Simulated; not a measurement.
**Two structures, one formula**

Two relaxed structures of CH₃AlOS, closed shell (PBE0-D4/def2-TZVP; forces vanish, vibrations not checked).

A:

O1  (-1.751, 1.253, -0.613)
Al2  (-0.521, 0.171, -0.248)
C3  (1.134, -0.254, 0.575)
S4  (0.345, -1.751, -0.364)
H5  (-2.532, 1.052, -1.126)
H6  (1.228, -0.476, 1.635)
H7  (2.096, 0.004, 0.140)
(Å)

B:

| atom | x (Å) | y (Å) | z (Å) |
| --- | --- | --- | --- |
| O1 | -1.4701 | 1.0311 | -0.5205 |
| Al2 | 1.2203 | -0.1492 | 0.6595 |
| C3 | -0.4968 | 0.2205 | -0.2171 |
| S4 | -0.3927 | -1.3773 | -0.6702 |
| H5 | -2.1441 | 0.5766 | -1.0574 |
| H6 | 1.1746 | -0.5195 | 2.1960 |
| H7 | 2.5293 | 0.2320 | -0.1413 |

Basis: def2-TZVPP; cores frozen in the correlated methods. B3LYP uses VWN-RPA correlation.

Task: Which structure is lower at CCSD(T), and by how much? (Judge from chemistry; the value comes from the calculation.)

Result: The calculation gives: A, by 2.056 eV (electronic energy, against the other). By their contacts, A is CH₃AlOS ([OH][Al]1[CH2][S]1) and B is CH₃AlOS ([OH][C]1[AlH2][S]1).

All methods give the same order:

| method | E(B) − E(A) (eV) |
| --- | --- |
| PBE-D4 | 1.856 |
| r2SCAN-D4 | 2.001 |
| PBE0-D4 | 2.000 |
| B3LYP-D4 | 1.940 |
| wB97M-V | 2.019 |
| HF | 1.978 |
| MP2 | 2.230 |
| CCSD | 2.111 |
| CCSD(T) | 2.056 |

The T1 diagnostic stays at or below 0.019.

Labels in which every atom is bracketed show which atoms are joined, not bond orders.

For scale, one of the runs: CCSD(T)/def2-TZVPP, 188 basis functions, launched by `dft run in.yaml --threads 2 --pin off --events-out ev --progress --plain --max-ram 4352MiB`. Hardware: 2 CPU threads of an Intel Xeon 6975P-C, shared host. Wall time 14 s; peak host memory 2 GiB.
